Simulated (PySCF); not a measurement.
## Spin-Hamiltonian simulation

Molecule: SMILES C=CO/C(=C/F)OC, C₅H₇FO₂.

Geometry:
```csv
atom,x (Å),y (Å),z (Å)
C1,-2.911,0.412,-1.182
C2,-1.643,0.459,-0.811
O3,-1.103,-0.544,-0.051
C4,0.199,-0.495,0.331
C5,0.614,-1.529,1.069
F6,1.873,-1.676,1.552
O7,0.876,0.595,-0.095
C8,2.238,0.726,0.260
H9,-3.335,1.197,-1.778
H10,-3.547,-0.408,-0.899
H11,-0.980,1.268,-1.080
H12,-0.043,-2.337,1.336
H13,2.562,1.664,-0.187
H14,2.834,-0.097,-0.139
H15,2.363,0.772,1.344
```

Computed data (PySCF 2.14): NMR shieldings at PBE0/pcSseg-1/GIAO, J couplings at B3LYP/pcJ-1 (spin–dipole term only in couplings to heteroatoms), GFN2-xTB structure. Non-relativistic, in vacuum, rapidly exchanging positions averaged, single conformer.

δ = σ(ref) − σ, references computed at the same level: 1H vs TMS.

Shifts (ppm): F6 -232.7, H9 4.47, H10 4.79, H11 7.19, H12 6.99, H13/H14/H15 4.22.
Couplings (Hz): F6–H9: 0.6; F6–H11: -0.3; F6–H12: 85.6; F6–H13, F6–H14, F6–H15: 8.3; H9–H10: -2.6; H9–H11: 7.5; H10–H11: 14.3; H10–H12: 0.2; H11–H12: -0.2; H12–H13, H12–H14, H12–H15: -0.3; H13–H14, H13–H15, H14–H15: -11.5.

The 8-spin Hamiltonian (Zeeman plus full scalar coupling among like nuclei) was diagonalised exactly; lines are Lorentzian, 0.5 Hz wide, and the maxima above 3 % are listed with the tallest set to 100.

Question: Give the 1H peak list of this spin system at 60 MHz.

Answer: 
Hz from δ = 0 (height): 462.2 (27), 442.8 (14), 435.2 (16), 428.5 (17), 421.0 (19), 376.6 (27), 295.6 (20), 292.9 (24), 281.3 (14), 278.8 (22), 273.4 (15), 272.8 (15), 270.8 (13), 270.2 (13), 265.8 (15), 265.2 (15), 263.2 (11), 262.7 (11), 257.4 (100), 257.3 (100), 249.1 (100), 249.0 (100)

Question: And at 800 MHz?

Answer: 
Hz from δ = 0 (height): 5763.0 (16), 5755.5 (16), 5748.7 (17), 5741.2 (17), 5634.8 (27), 5549.2 (27), 3840.4 (20), 3837.8 (20), 3826.2 (19), 3823.6 (20), 3581.4 (13), 3580.8 (14), 3578.8 (13), 3578.2 (13), 3573.9 (13), 3573.2 (13), 3571.2 (13), 3570.7 (13), 3380.2 (100), 3380.1 (100), 3371.9 (100), 3371.8 (100)

Question: Among coupled protons with different shifts, which pair is furthest from first order, and how does the field change that?

Answer: H9 and H10: Δν/J is about 7.4 at 60 MHz (intermediate, with clear roofing) and 98.5 at 800 MHz (close to first order). J in Hz doesn't depend on the field, while Δν in Hz grows in proportion to it.

Unscaled 3J(H,H) at this level run about 10 % above measured values.

Wall time of the runs with 15 atoms in the input: PBE0/pcSseg-1 NMR shielding, 20 s on one thread of Arm Neoverse V1; B3LYP/pcJ-1 indirect spin-spin coupling, 75 s on one thread (processor not recorded). This isn't a like-for-like benchmark. Some hosts were shared, so the times are rough.
